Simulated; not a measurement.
An input meant for `CC(C)(C)C#CC#CC#CC#CC#CC#CC#CC#CC#CC(C)(C)C` (charge 0, singlet).

```yaml
crystal:
  periodic: [false, false, false]
  atoms:
    - {symbol: C, position_ang: [-13.035123, -0.469961, 0.024439]}
    - {symbol: C, position_ang: [-12.397053, 0.327649, -1.140329]}
    - {symbol: C, position_ang: [-12.796855, -0.308162, -2.495301]}
    - {symbol: C, position_ang: [-12.870322, 1.801992, -1.090275]}
    - {symbol: C, position_ang: [-10.939456, 0.288542, -1.005298]}
    - {symbol: C, position_ang: [-9.703602, 0.256730, -0.894147]}
    - {symbol: C, position_ang: [-8.361955, 0.221307, -0.770133]}
    - {symbol: C, position_ang: [-7.112756, 0.191111, -0.651686]}
    - {symbol: C, position_ang: [-5.785562, 0.155543, -0.528253]}
    - {symbol: C, position_ang: [-4.530040, 0.117991, -0.413380]}
    - {symbol: C, position_ang: [-3.208168, 0.082899, -0.290270]}
    - {symbol: C, position_ang: [-1.950041, 0.052155, -0.172583]}
    - {symbol: C, position_ang: [-0.630080, 0.017524, -0.051465]}
    - {symbol: C, position_ang: [0.628984, -0.016898, 0.063516]}
    - {symbol: C, position_ang: [1.949075, -0.052249, 0.183020]}
    - {symbol: C, position_ang: [3.207509, -0.083957, 0.297120]}
    - {symbol: C, position_ang: [4.529573, -0.117747, 0.418508]}
    - {symbol: C, position_ang: [5.784958, -0.149792, 0.536543]}
    - {symbol: C, position_ang: [7.112355, -0.185440, 0.657748]}
    - {symbol: C, position_ang: [8.362239, -0.221996, 0.766797]}
    - {symbol: C, position_ang: [9.704037, -0.258270, 0.888881]}
    - {symbol: C, position_ang: [10.939551, -0.288440, 1.004209]}
    - {symbol: C, position_ang: [12.397266, -0.328056, 1.137829]}
    - {symbol: C, position_ang: [12.847221, 0.790611, 2.110525]}
    - {symbol: C, position_ang: [12.816496, -1.711129, 1.696008]}
    - {symbol: C, position_ang: [13.039367, -0.105371, -0.254334]}
    - {symbol: H, position_ang: [-12.756372, -0.034164, 1.003953]}
    - {symbol: H, position_ang: [-14.140390, -0.446244, -0.067410]}
    - {symbol: H, position_ang: [-12.705725, -1.527470, 0.009220]}
    - {symbol: H, position_ang: [-12.461752, -1.362371, -2.553848]}
    - {symbol: H, position_ang: [-13.900184, -0.284794, -2.608273]}
    - {symbol: H, position_ang: [-12.346915, 0.246092, -3.342304]}
    - {symbol: H, position_ang: [-13.974083, 1.844204, -1.193072]}
    - {symbol: H, position_ang: [-12.590337, 2.276571, -0.129323]}
    - {symbol: H, position_ang: [-12.419894, 2.392036, -1.912483]}
    - {symbol: H, position_ang: [12.552867, 1.788933, 1.731358]}
    - {symbol: H, position_ang: [13.950915, 0.769265, 2.220159]}
    - {symbol: H, position_ang: [12.393795, 0.652610, 3.111740]}
    - {symbol: H, position_ang: [13.920065, -1.753250, 1.800918]}
    - {symbol: H, position_ang: [12.498541, -2.526598, 1.017055]}
    - {symbol: H, position_ang: [12.363631, -1.891838, 2.690645]}
    - {symbol: H, position_ang: [12.747484, 0.877385, -0.673937]}
    - {symbol: H, position_ang: [14.144758, -0.133528, -0.165122]}
    - {symbol: H, position_ang: [12.726006, -0.893394, -0.966994]}
basis:
  gaussian: {orbitals: 6-31G}
magnetization: {spin_polarized: true, initial_magnetization: 0}
hamiltonian: {xc: {name: HF}}
correlation: {active_space: {window: {electrons: 40, orbitals: 30}}}
accuracy: high
scf: {lower_state_search: full}
```

```sh
$ dft run in.yaml --threads 2 --pin off --events-out ev --progress --plain --max-ram 32768MiB --backend cuda --devices 0, --max-vram 18GiB
```

Shortened log:

```
Error: invalid value for `correlation.active_space`: it starts from restricted Hartree–Fock orbitals; set hamiltonian.xc: hf without magnetization.spin_polarized
```

Time and hardware: the run behind this (44 atoms in its input) lasted 0.05 s of wall time on one NVIDIA H100 GPU, with 2 threads of AMD EPYC 7R13. The host and GPU were shared with other jobs. The program was a development build.
